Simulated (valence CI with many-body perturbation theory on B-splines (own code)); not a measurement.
Basis-set convergence for Rf LXIV

Calculated by valence CI with perturbative core correlation (CI+MBPT): five valence electrons over a frozen Dirac-Fock core [Kr], a basis of 7 s, 7 p, 8 d, 6 f, 4 g, 1 h functions for each j, with the one-electron correlation potential Σ1, the two-electron term Σ2, the three-electron term Σ3, Breit, model QED; selected CI, second order for the rest, scaled by the run's own slope (own B-spline code, finite nucleus).

The last digits are not significant, and no measured levels were compared; by estimate large intervals hold to a few tenths of a per cent, small ones and those within an open d or f shell to about a per cent. Among the levels kept, up to 320 cm⁻¹ of a level comes from second order outside the variational space, and about a tenth of that is noise between levels of different J, which matters for small intervals. The list stops below the first excitations out of the core. Only levels of the ground parity were solved; by the run's estimate the other parity begins above the list, which can be wrong where configurations are misplaced.

The reference run has the lowest level (4d3/2^4 4d5/2) J=5/2 and an ionisation energy of 4289.21 eV. Its largest variational space holds 20000 state functions.

Levels are named by their leading jj configuration (3d3/2^4 stands for four electrons in 3d with j = 3/2), which in mixed levels can hold well under half, so a name can repeat and another be missing. Letters in brackets count levels of one name in rising energy.

Changed runs:
A. basis 6 s, 6 p, 5 d, 5 f, 1 g
B. basis 5 s, 5 p, 4 d, 4 f

Excitation energies of the reference run in cm⁻¹, and shifts in cm⁻¹:

| Level | Reference | A | B |
| --- | --- | --- | --- |
| (4d3/2^3 4d5/2^2) J=5/2 [a] | 800447 | -303 | -766 |
| (4d3/2^3 4d5/2^2) J=7/2 [a] | 856897 | -146 | +70 |
| (4d3/2^3 4d5/2^2) J=3/2 [a] | 866773 | -129 | +38 |
| (4d3/2^3 4d5/2^2) J=11/2 | 867971 | -34 | +82 |
| (4d3/2^3 4d5/2^2) J=9/2 | 894876 | -70 | +555 |
| (4d3/2^3 4d5/2^2) J=5/2 [b] | 915374 | -23 | +973 |
| (4d3/2^3 4d5/2^2) J=7/2 [b] | 934693 | +14 | +1029 |
| (4d3/2^3 4d5/2^2) J=1/2 | 941076 | -28 | +1177 |
| (4d3/2^3 4d5/2^2) J=3/2 [b] | 1033050 | +151 | +1765 |
| (4d3/2^2 4d5/2^3) J=5/2 [a] | 1649840 | -410 | -949 |
| (4d3/2^2 4d5/2^3) J=7/2 [a] | 1697630 | -306 | -182 |
| (4d3/2^2 4d5/2^3) J=11/2 | 1703410 | -202 | -218 |
| Ionisation energy (eV) | 4289.21 | -0.08 | -0.23 |

Timing: 3 timed runs behind this took 40 to 92 s of wall time each, on one thread of Arm Neoverse V1. The hosts were shared with other jobs.
